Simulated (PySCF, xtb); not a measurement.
Si(Cl)2(Me)(SiH3) (CH₆Cl₂Si₂), SMILES C[Si]([SiH3])(Cl)Cl.

Harmonic wavenumbers (cm⁻¹) from GFN2-xTB (xtb) at its own minimum, in rising order: 32, 91, 101, 111, 153, 162, 179, 355, 446, 452, 473, 506, 726, 767, 788, 794, 823, 824, 1372, 1470, 1475, 2250, 2250, 2255, 3020, 3041, 3044.

Task: What does PySCF with TPSSh-D3(BJ)/def2-SVP give at its own minimum? (An estimate is asked for; the answer gives what the named calculation found.)

Result: 97, 113, 117, 169, 180, 186, 198, 389, 508, 516, 531, 570, 731, 799, 802, 887, 945, 948, 1280, 1443, 1443, 2245, 2254, 2269, 3033, 3135, 3138. Paired by order, the mean absolute difference is 48 cm⁻¹ and the zero-point energies are 40.0 and 41.4 kcal/mol.
